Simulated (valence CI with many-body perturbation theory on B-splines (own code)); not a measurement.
**Hs LXXXVI: magnetic and hyperfine properties of the levels**

Computed by configuration interaction combined with many-body perturbation theory (CI+MBPT): five valence electrons over a frozen Dirac-Fock core [Ar], radial functions for each j: 7 s, 7 p, 8 d, 6 f, 4 g, 1 h, with the one-electron correlation potential Σ1, the two-electron term Σ2, the three-electron term Σ3, Breit, model QED; selected CI, second order for the rest (own B-spline code, finite nucleus).

No measured spectrum was set against this ion. As an estimate, large intervals hold to a few tenths of a per cent, small ones and those within an open d or f shell to about a per cent. The list stops below the first excitations out of the core. Only levels of the ground parity were solved; by the run's estimate the other parity begins above the list, which can be wrong where configurations are misplaced.

A/g_I is the dipole constant over the nuclear g factor μ/I (μ in nuclear magnetons, uniformly magnetised nucleus), B/Q the quadrupole constant per barn. Both hold the static response of the core; the bare values leave it out. Large factors of s and p1/2 electrons are usually good to 5 to 10 %; those of open d and f shells near neutrality can be off by tens of per cent, and small factors of p3/2, d and f electrons come from cancelling terms and can be off by a factor of two or in sign, in half-filled shells by more. B is blank for J = 1/2, where it vanishes, and for nearly pure S terms. Energies count from the lowest level.

Levels are named by their leading jj configuration (3d3/2^4 stands for four electrons in 3d with j = 3/2), which in mixed levels can hold well under half, so a name can repeat and another be missing.

```
                   Level  E (eV)      g  A/g_I (MHz)  A/g_I bare  B/Q (MHz/b)  B/Q bare
   (3d3/2^4 3d5/2) J=5/2    0.00  1.192       144000      149000       311000    308000
 (3d3/2^3 3d5/2^2) J=5/2  400.33  1.286        77700       82900        89800     88500
(3d3/2^3 3d5/2^2) J=11/2  414.36  1.067       222000      225000       -65800    -68100
 (3d3/2^3 3d5/2^2) J=7/2  415.87  1.146       165000      168000       324000    323000
```

Time and hardware: the calculation behind this needed 73 s (wall time) on one thread of Arm Neoverse V1. The host was shared with other jobs, which can slow a run.
